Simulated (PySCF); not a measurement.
Isomers of C8H6N2, mass 130.053 u with the commonest isotopes. Level of theory: CAM-B3LYP/def2-SVPD in PySCF (dipole) on a GFN2-xTB geometry, gas phase. One conformer each, none proved a minimum here; rigid rotors.

Task: Order these by rotational constant C, smallest first.
A. 1,8-naphthyridine, `C1=CN=C2N=CC=CC2=C1`
B. `[CH:1]#[C:2][c:3]1[cH:4][n:5][n:6][cH:7][c:8]1[CH:9]=[CH2:10]` with C7–C8–C9–C10 -13°
C. `[C@@]12(C#N)CC=C[C@]1(C#N)C2`

Result: B (792.6 MHz), A (940.1 MHz), C (995.8 MHz).

Task: Order these by out-of-plane moment Σ m c² = (Ia + Ib − Ic)/2, smallest first.
A. `c1cnc2ncccc2c1` (1,8-naphthyridine)
B. `[CH:1]#[C:2][c:3]1[cH:4][n:5][n:6][cH:7][c:8]1[CH:9]=[CH2:10]` with C7–C8–C9–C10 -13°
C. `C1[C@@]2(C#N)[C@](C#N)(C2)CC=1`

Result: A (0.00 u·Å²), B (0.58 u·Å²), C (51.70 u·Å²).

Task: Order these by radius of gyration √(Σ m r²/M), smallest first.
A. `[CH:1]#[C:2][c:3]1[cH:4][n:5][n:6][cH:7][c:8]1[CH:9]=[CH2:10]` with C7–C8–C9–C10 -13°
B. `N#C[C@@]12CC=C[C@]1(C#N)C2`
C. 1,8-naphthyridine, `C1=CN=C2N=CC=CC2=C1`

Result: C (2.033 Å), B (2.074 Å), A (2.215 Å).

| SMILES | point group | Ia (u·Å²) | Ib (u·Å²) | Ic (u·Å²) | κ | μa (D) | μb (D) | μc (D) |
| --- | --- | --- | --- | --- | --- | --- | --- | --- |
| c1cnc2ncccc2c1 | C2v | 156.20 | 381.40 | 537.60 | -0.66 | 0.00 | 4.31 | 0.00 |
| C#Cc1cnncc1C=C | C1 | 304.04 | 334.73 | 637.61 | 0.65 | 4.48 | 1.02 | 0.02 |
| N#C[C@@]12CC=C[C@]1(C#N)C2 | – | 297.80 | 313.10 | 507.50 | 0.76 | 6.40 | 0.51 | 2.03 |

Timing: 3 timed runs behind this (TDDFT CAM-B3LYP/def2-SVPD; inputs of 16 atoms) needed 54 to 70 s of wall time each, on one thread of Arm Neoverse V1 (where recorded). Some hosts were shared with other jobs, which can slow a run.
